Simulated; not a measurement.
```yaml
crystal:
  periodic: [false, false, false]
  atoms:
    - {symbol: Ru, position_ang: [0.687746, 0.838118, -0.708615]}
    - {symbol: C, position_ang: [-0.746975, -0.213473, 1.015463]}
    - {symbol: C, position_ang: [-1.924581, -1.111305, 0.875861]}
    - {symbol: C, position_ang: [0.621255, -0.602784, 1.147359]}
    - {symbol: C, position_ang: [1.414740, 0.563954, 1.404992]}
    - {symbol: C, position_ang: [0.545039, 1.699007, 1.357323]}
    - {symbol: C, position_ang: [-0.769480, 1.220068, 1.048321]}
    - {symbol: H, position_ang: [-2.619832, -0.751854, 0.102544]}
    - {symbol: H, position_ang: [-2.475667, -1.142577, 1.832792]}
    - {symbol: H, position_ang: [-1.618702, -2.135418, 0.623001]}
    - {symbol: H, position_ang: [0.984956, -1.631240, 1.094621]}
    - {symbol: H, position_ang: [2.485256, 0.578115, 1.613186]}
    - {symbol: H, position_ang: [0.828786, 2.740533, 1.514155]}
    - {symbol: H, position_ang: [-1.663533, 1.838998, 0.955644]}
    - {symbol: C, position_ang: [2.047558, 0.118316, -1.833886]}
    - {symbol: O, position_ang: [2.902864, -0.312957, -2.468103]}
    - {symbol: C, position_ang: [0.043463, 2.079427, -1.970446]}
    - {symbol: O, position_ang: [-0.366178, 2.881338, -2.690273]}
    - {symbol: S, position_ang: [-0.744395, -0.983717, -2.217583]}
    - {symbol: C, position_ang: [-0.061126, -2.361462, -1.597852]}
    - {symbol: N, position_ang: [0.428806, -3.311108, -1.098505]}
basis:
  gaussian: {orbitals: def2-TZVP, initial_orbitals: start.molden}
magnetization: {spin_polarized: true, initial_magnetization: 2}
hamiltonian: {xc: pbe0, dispersion: d4}
scf: {omitted_lower_state_checks: [starts]}
output: {orbitals: {seedname: orbitals}}
```

The file start.molden holds the orbitals of an earlier run on this structure, at another level or in another basis.

```sh
$ dft run in.yaml --threads 4 --pin off --events-out ev --progress --plain --max-ram 6963MiB
```

Task: Does this run fit into the memory that it is given?

Result: No. It has 491 basis functions, and the program plans for 8 GiB where 7 GiB are given.

The PBE0-D4/def2-TZVP single point behind this (21 atoms in its input) lasted 29 s of wall time on 4 threads of Arm Neoverse V1. The host was shared, and the program was a development build.
